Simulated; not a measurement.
**Nudged elastic band run: AsH₅O₂Zn**

input.yaml

```yaml
crystal:
  periodic: [false, false, false]
  atoms:
    - { symbol: Zn, position_ang: [-0.337884, -1.794993, 0.197509] }
    - { symbol: O, position_ang: [0.014461, -0.70841, 1.556069] }
    - { symbol: O, position_ang: [-0.808787, -2.790899, -1.183455] }
    - { symbol: H, position_ang: [-0.258032, 1.39656, 0.41454] }
    - { symbol: As, position_ang: [-0.233618, 2.736795, -0.31989] }
    - { symbol: H, position_ang: [0.913141, -0.362087, 1.560773] }
    - { symbol: H, position_ang: [-0.846405, -3.733825, -0.992939] }
    - { symbol: H, position_ang: [1.101948, 3.123147, 0.308834] }
    - { symbol: H, position_ang: [0.455276, 2.13371, -1.541442] }
basis:
  gaussian: { orbitals: def2-SVP }
hamiltonian:
  xc: pbe0
neb:
  order_check: false
  images: 7
  f_tol: 0.05
  max_iterations: 18
  final_atoms:
    - { symbol: Zn, position_ang: [-0.34593925, -0.0943853, -0.45843293] }
    - { symbol: O, position_ang: [0.42805852, -0.52351796, 1.52895647] }
    - { symbol: O, position_ang: [-0.45137071, -1.92442693, -0.27742326] }
    - { symbol: H, position_ang: [1.37815277, -0.53391096, 1.68916185] }
    - { symbol: As, position_ang: [-0.49139869, 2.05878688, -1.45736849] }
    - { symbol: H, position_ang: [0.1754795, -1.43531949, 1.22204695] }
    - { symbol: H, position_ang: [-1.03779677, -2.48243255, -0.7913994] }
    - { symbol: H, position_ang: [-0.6820479, 2.71364357, -0.08957153] }
    - { symbol: H, position_ang: [1.02696253, 2.22156074, -1.36597067] }
  initial_path:
    images:
      - { positions_ang: [[-0.337884, -1.794993, 0.197509], [0.014461, -0.70841, 1.556069], [-0.808787, -2.790899, -1.183455], [-0.258032, 1.39656, 0.41454], [-0.233618, 2.736795, -0.31989], [0.913141, -0.362087, 1.560773], [-0.846405, -3.733825, -0.992939], [1.101948, 3.123147, 0.308834], [0.455276, 2.13371, -1.541442]] }
      - { positions_ang: [[-0.34800118, -1.58233672, -0.02648024], [0.15927301, -0.59468907, 1.45416926], [-0.90967986, -2.70678659, -1.13736646], [-0.10386746, 1.27310398, 0.48125979], [-0.28325073, 2.51881162, -0.45530718], [0.94678133, -0.34040778, 1.66899897], [-0.85452833, -3.61397812, -0.89411209], [0.79611931, 2.93067487, 0.36893889], [0.59725392, 2.11560581, -1.46010195]] }
      - { positions_ang: [[-0.35811835, -1.36968044, -0.25046948], [0.30408502, -0.48096814, 1.35226952], [-1.01057272, -2.62267418, -1.09127791], [0.05029707, 1.14964796, 0.54797957], [-0.33288347, 2.30082823, -0.59072435], [0.98042167, -0.31872856, 1.77722494], [-0.86265167, -3.49413123, -0.79528518], [0.49029062, 2.73820274, 0.42904378], [0.73923184, 2.09750163, -1.3787619]] }
      - { positions_ang: [[-0.36823553, -1.15702416, -0.47445872], [0.44889702, -0.36724721, 1.25036978], [-1.11146557, -2.53856178, -1.04518937], [0.20446161, 1.02619194, 0.61469936], [-0.3825162, 2.08284485, -0.72614153], [1.014062, -0.29704934, 1.88545092], [-0.870775, -3.37428435, -0.69645827], [0.18446192, 2.54573061, 0.48914868], [0.88120975, 2.07939744, -1.29742186]] }
      - { positions_ang: [[-0.37835271, -0.94436789, -0.69844796], [0.59370903, -0.25352628, 1.14847005], [-1.21235843, -2.45444937, -0.99910082], [0.35862614, 0.90273593, 0.68141914], [-0.43214894, 1.86486146, -0.8615587], [1.04770234, -0.27537012, 1.99367689], [-0.87889834, -3.25443747, -0.59763136], [-0.12136677, 2.35325848, 0.54925357], [1.02318767, 2.06129326, -1.21608181]] }
      - { positions_ang: [[-0.37024934, -0.73187224, -0.6384442], [0.5522964, -0.3210242, 1.24359165], [-1.0221115, -2.32194376, -0.81868143], [0.6135078, 0.54357421, 0.93335482], [-0.44696138, 1.91334282, -1.01051115], [0.82964663, -0.56535746, 1.8007694], [-0.91862295, -3.06143624, -0.64607337], [-0.26153705, 2.44335475, 0.38954729], [1.02413139, 2.10136013, -1.25355402]] }
      - { positions_ang: [[-0.36214598, -0.51937659, -0.57844044], [0.51088378, -0.38852212, 1.33871326], [-0.83186457, -2.18943815, -0.63826204], [0.86838945, 0.18441249, 1.1852905], [-0.46177381, 1.96182417, -1.1594636], [0.61159092, -0.8553448, 1.60786192], [-0.95834755, -2.86843501, -0.69451538], [-0.40170733, 2.53345102, 0.22984102], [1.0250751, 2.141427, -1.29102624]] }
      - { positions_ang: [[-0.35404262, -0.30688095, -0.51843669], [0.46947115, -0.45602004, 1.43383487], [-0.64161764, -2.05693254, -0.45784265], [1.12327111, -0.17474924, 1.43722617], [-0.47658625, 2.01030553, -1.30841604], [0.39353521, -1.14533215, 1.41495443], [-0.99807216, -2.67543378, -0.74295739], [-0.54187762, 2.6235473, 0.07013474], [1.02601882, 2.18149387, -1.32849845]] }
      - { positions_ang: [[-0.34593925, -0.0943853, -0.45843293], [0.42805852, -0.52351796, 1.52895647], [-0.45137071, -1.92442693, -0.27742326], [1.37815277, -0.53391096, 1.68916185], [-0.49139869, 2.05878688, -1.45736849], [0.1754795, -1.43531949, 1.22204695], [-1.03779677, -2.48243255, -0.7913994], [-0.6820479, 2.71364357, -0.08957153], [1.02696253, 2.22156074, -1.36597067]] }
```

Command:

```bash
$ dft run input.yaml --threads 2 --pin off --max-ram 3072MiB --backend cpu --events-out ev --progress --plain --runs-dir out
```

Output, in part (warnings, iteration lines):

```
NEB end point (image 0): max|allowed force component| = 2.774e-2 eV/Å (the criterion of neb.relax_end_points is 1.000e-2)
NEB end point (image 8): max|allowed force component| = 1.684e-2 eV/Å (the criterion of neb.relax_end_points is 1.000e-2)
NEB iter   1: max|band force component| = 1.037e2 eV/Å  barrier→ = 21.9732 eV  barrier← = 23.2210 eV  Δτ_max = 0.2000 Å  (253 SCF iters)
NEB iter   2: max|band force component| = 2.249e1 eV/Å  barrier→ = 2.4966 eV  barrier← = 3.7443 eV  Δτ_max = 0.2000 Å  (230 SCF iters)
NEB iter   3: max|band force component| = 1.193e1 eV/Å  barrier→ = 0.7880 eV  barrier← = 2.0357 eV  Δτ_max = 0.2000 Å  (219 SCF iters)
NEB iter   4: max|band force component| = 4.354e0 eV/Å  barrier→ = 0.7030 eV  barrier← = 1.9508 eV  Δτ_max = 0.1959 Å  (210 SCF iters)
NEB iter   5: max|band force component| = 1.997e0 eV/Å  barrier→ = 0.6660 eV  barrier← = 1.9137 eV  Δτ_max = 0.1879 Å  (209 SCF iters)
NEB iter   6: max|band force component| = 1.239e0 eV/Å  barrier→ = 0.6318 eV  barrier← = 1.8796 eV  Δτ_max = 0.1925 Å  (218 SCF iters)
NEB iter   7: max|band force component| = 5.934e0 eV/Å  barrier→ = 0.6114 eV  barrier← = 1.8591 eV  Δτ_max = 0.1006 Å  (225 SCF iters)
NEB iter   8: max|band force component| = 2.047e0 eV/Å  barrier→ = 0.6623 eV  barrier← = 1.9100 eV  Δτ_max = 0.1935 Å  (223 SCF iters)
NEB iter   9: max|band force component| = 1.124e0 eV/Å  barrier→ = 0.6993 eV  barrier← = 1.9471 eV  Δτ_max = 0.0962 Å  (220 SCF iters)
NEB iter  10: max|band force component| = 4.919e-1 eV/Å  barrier→ = 0.6703 eV  barrier← = 1.9181 eV  CI = image 3  Δτ_max = 0.1891 Å  (222 SCF iters)
NEB iter  11: max|band force component| = 5.554e-1 eV/Å  barrier→ = 0.6481 eV  barrier← = 1.8959 eV  CI = image 3  Δτ_max = 0.1001 Å  (221 SCF iters)
NEB iter  12: max|band force component| = 6.080e-1 eV/Å  barrier→ = 0.6286 eV  barrier← = 1.8763 eV  CI = image 3  Δτ_max = 0.0505 Å  (220 SCF iters)
NEB iter  13: max|band force component| = 2.099e-1 eV/Å  barrier→ = 0.6189 eV  barrier← = 1.8667 eV  CI = image 3  Δτ_max = 0.0899 Å  (224 SCF iters)
NEB iter  14: max|band force component| = 1.230e-1 eV/Å  barrier→ = 0.6066 eV  barrier← = 1.8544 eV  CI = image 3  Δτ_max = 0.0961 Å  (220 SCF iters)
NEB iter  15: max|band force component| = 1.138e-1 eV/Å  barrier→ = 0.5957 eV  barrier← = 1.8434 eV  CI = image 3  Δτ_max = 0.0491 Å  (213 SCF iters)
NEB iter  16: max|band force component| = 1.079e-1 eV/Å  barrier→ = 0.5909 eV  barrier← = 1.8386 eV  CI = image 3  Δτ_max = 0.0489 Å  (225 SCF iters)
NEB iter  17: max|band force component| = 1.085e-1 eV/Å  barrier→ = 0.5859 eV  barrier← = 1.8337 eV  CI = image 3  Δτ_max = 0.0977 Å  (225 SCF iters)
NEB iter  18: max|band force component| = 8.161e-2 eV/Å  barrier→ = 0.5775 eV  barrier← = 1.8252 eV  CI = image 3  Δτ_max = 0.0981 Å  (220 SCF iters)
Error: NEB band did not converge after 18 iterations: max|band force component| = 8.16e-2 eV/Å (threshold 5.0e-2); raise `neb.max_iterations` in a new run, which can start from the last band evaluated (`neb.initial_path`, with `crystal.atoms` and `neb.final_atoms` set to its first and last images), …
```

The run ended unconverged. The band didn't meet its force threshold, so its energies are provisional: the largest band force was still 0.08 eV/Å, and over the last iterations the top moved between 0.58 and 0.59 eV. The orbitals stay closed-shell, which can raise the energy where a bond breaks towards radicals; this wasn't checked here.

Final band (atoms are numbered from 1 in the order of the input):

```tsv
image	path coordinate (Å)	energy (eV)	H4–As5 (Å)	Zn1–As5 (Å)	O2–H4 (Å)
0	0.00	0.00	1.53	4.56	2.41
1	1.19	0.01	1.53	4.11	2.49
2	2.39	0.05	1.53	3.61	2.31
3	3.58	0.58	1.77	2.71	1.37
4	4.46	-0.63	2.59	2.47	0.98
5	5.34	-0.90	3.14	2.40	0.97
6	6.23	-0.97	3.55	2.38	0.97
7	7.10	-1.18	4.01	2.37	0.96
8	7.98	-1.25	4.49	2.38	0.96
```

Time of the run: 11 min on 2 threads of AMD EPYC 7R43 64-Core Processor (Zen 3), on a shared host, peak memory 0.32 GiB.
